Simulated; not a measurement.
Results of a calculation; reference values are marked as such.
Species: Md76+. Configuration: [Ar] 3d7.

Level of theory: Dirac Kohn-Sham, PBE, spin-unpolarised, spherical densities, point nucleus; open shells are shared between the two j in proportion to 2j + 1 (a radial shooting solver on a logarithmic mesh with Libxc functionals).

Energy parts (hartree):
total: -29570.8004
kinetic: 40188.0478
electron-nucleus: -72969.9472
Hartree: 3554.4867
exchange-correlation: -343.3878

Orbitals (lengths in bohr, moments of r in powers of bohr; <r^-3> diverges for s and p1/2; r(90%) holds 90 % of the orbital's charge):
| orbital | occ. | eigenvalue (hartree) | r(90%) | <r> | <r^4> | <r^-3> |
|---|---|---|---|---|---|---|
| 1s1/2 | 2 | -5593.756 | 0.0221 | 0.01176 | 1.159e-07 | - |
| 2s1/2 | 2 | -1254.864 | 0.0771 | 0.04834 | 0.00001468 | - |
| 2p1/2 | 2 | -1221.447 | 0.0662 | 0.03859 | 8.132e-06 | - |
| 2p3/2 | 4 | -992.7139 | 0.0813 | 0.05001 | 0.00001822 | 50420 |
| 3s1/2 | 2 | -467.1972 | 0.182 | 0.1234 | 0.0004651 | - |
| 3p1/2 | 2 | -453.3204 | 0.174 | 0.1149 | 0.0003818 | - |
| 3p3/2 | 4 | -395.2260 | 0.199 | 0.1334 | 0.0006560 | 14220 |
| 3d3/2 | 2.8 | -376.3159 | 0.175 | 0.1137 | 0.0003856 | 2578 |
| 3d5/2 | 4.2 | -364.8542 | 0.182 | 0.1190 | 0.0004465 | 1872 |

The highest occupied level is 3d5/2 at -9928.2 eV. For comparison, the ionisation energy in NIST's Atomic Spectra Database is 10020 eV (theoretical). In exact Kohn-Sham theory the highest level is minus the ionisation energy, but local and semilocal functionals leave it too shallow, through self-interaction and a potential that decays too fast; potentials with the right tail come closer.

Beside tabulated values, note that spin-unpolarised runs miss the spin-polarisation part of the exchange energy of open shells.

Run time: the run behind this took 0.07 s (wall time) on one thread (processor not recorded).
